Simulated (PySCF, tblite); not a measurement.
Isomers of C5HF3N2S, one GFN2-xTB conformer each. Single-point energies are computed at PBE0/pcSseg-1 (PySCF, gas phase, no added dispersion term), electronic only.

```csv
SMILES,GFN2-xTB relative energy (kcal/mol)
C#Cc1snnc1C(F)(F)F,1.0
C#Cc1nnc(C(F)(F)F)s1,0.0
```

Question: What does PBE0/pcSseg-1 give for the same structures?

Answer: 
```tsv
SMILES	PBE0/pcSseg-1 E (Eh)	PBE0/pcSseg-1 (kcal/mol)	GFN2-xTB (kcal/mol)	point group
C#Cc1nnc(C(F)(F)F)s1	-997.41382	0.0	0.0	Cs
C#Cc1snnc1C(F)(F)F	-997.40801	3.6	1.0	near Cs
```

Both levels put the same isomer lowest. 

Question: Which frontier levels, dipoles and rotational constants go with these structures?

Answer: 
```
              SMILES  HOMO (eV, PBE0/pcSseg-1)  LUMO (eV)  dipole (D)       A, B, C (MHz)
C#Cc1nnc(C(F)(F)F)s1                     -8.34      -2.76        4.16  2771, 558.0, 505.2
  C#Cc1snnc1C(F)(F)F                     -8.11      -2.86        4.13  1419, 900.3, 609.1
```

Question: What happens when harmonic zero-point energies from GFN2-xTB frequencies are added?

Answer: 
| SMILES | ZPE (kcal/mol) | electronic (kcal/mol) | with ZPE (kcal/mol) |
| --- | --- | --- | --- |
| C#Cc1nnc(C(F)(F)F)s1 | 34.0 | 0.0 | 0.0 |
| C#Cc1snnc1C(F)(F)F | 33.9 | 3.6 | 3.6 |

The zero-point energies span 0.1 kcal/mol. The order is unchanged.

Wall times with 12 atoms in the input: PBE0/pcSseg-1 NMR shielding in PySCF (2 runs), 30 to 53 s each. They ran on one thread of Arm Neoverse N1 or Arm Neoverse V2. The hosts were shared with other jobs.
